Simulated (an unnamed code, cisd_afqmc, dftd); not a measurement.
System: C$_{5}$H$_{6}$S, charge 0, singlet. C5H6S (SMILES Cc1cccs1).
B3LYP-D3(BJ)/def2-TZVP minimum from the unnamed code:
```xyz
12

C     -2.2699    -0.0970    -0.0421
C     -0.7851    -0.1672     0.1103
C     -0.0546    -0.9890     0.9212
C      1.3509    -0.7886     0.8161
C      1.6750     0.1876    -0.0773
S      0.2663     0.8686    -0.7962
H     -2.6587     0.8896     0.2198
H     -2.7418    -0.8285     0.6140
H     -2.5835    -0.3123    -1.0661
H     -0.5118    -1.7181     1.5759
H      2.0842    -1.3465     1.3804
H      2.6534     0.5441    -0.3533
```
Charge 0, spin multiplicity 1.

Quantity: enthalpy of formation at 298 K (by atomisation, with harmonic B3LYP-D3(BJ) thermal terms and the atoms' measured values of the G2/97 table; no spin-orbit terms), in kJ/mol. Radicals and triplets start from unrestricted determinants; spin-orbit coupling is neglected. Correlated methods leave the cores frozen. Rows without X2C or -DK are non-relativistic. The Monte Carlo rows (phaseless AFQMC, CISD trial, step 0.005/hartree) carry one-sigma bars that omit the constraint's bias. Outlying blocks are dropped, and bars are widened where a walk drifts. Over all cases where full CI ran beside it in this data, AFQMC minus full CI had a median of +0.1 mEh and passed +0.4 mEh in a tenth of the cases. CBS(X,Y): correlation extrapolated as X^-3, Hartree-Fock from the larger set. A bracket is a step between two methods taken in the basis named. The functionals are non-relativistic, so their misses hold any scalar relativity. 'core' is core correlation in cc-pwCVTZ (1s frozen past Ne), 'X2C' scalar relativity in cc-pVTZ-DK, both at CCSD(T). For partners of very few electrons the exact lower level stands in for a higher one. The restricted determinant of C5H6S (Cc1cccs1, singlet) is unstable towards broken spin symmetry in at least one set run.

Measured: 20.0 kcal/mol, 83.5 kJ/mol (CRC Handbook, as tabulated in the package chemicals); atomic spin-orbit terms, which the calculations lack, would raise the computed values.

```json
[
 {"level": "HF/cc-pV(D+d)Z", "program": "unnamed code", "enthalpy of formation at 298 K (kJ/mol)": "1569.2", "error against that value": "1485.7"},
 {"level": "PBE-D4/def2-TZVPD", "program": "unnamed code + dftd4", "enthalpy of formation at 298 K (kJ/mol)": "-101.6", "error against that value": "-185.1"},
 {"level": "r2SCANh-D4/def2-TZVPD", "program": "unnamed code + dftd4", "enthalpy of formation at 298 K (kJ/mol)": "78.5", "error against that value": "-5.0"},
 {"level": "CCSD(T)/cc-pV(Q+d)Z", "program": "unnamed code", "enthalpy of formation at 298 K (kJ/mol)": "150.2", "error against that value": "66.7"},
 {"level": "AFQMC/CISD/cc-pV(T+d)Z", "program": "cisd_afqmc", "enthalpy of formation at 298 K (kJ/mol)": "230.0 ± 2.5", "error against that value": "146.5"},
 {"level": "CCSD(T)/CBS(cc-pV(T+d)Z,cc-pV(Q+d)Z) + [AFQMC/CISD - CCSD(T)]/cc-pV(T+d)Z + core + X2C", "program": "unnamed code + cisd_afqmc", "enthalpy of formation at 298 K (kJ/mol)": "72.6 ± 2.5", "error against that value": "-10.9"}
]
```
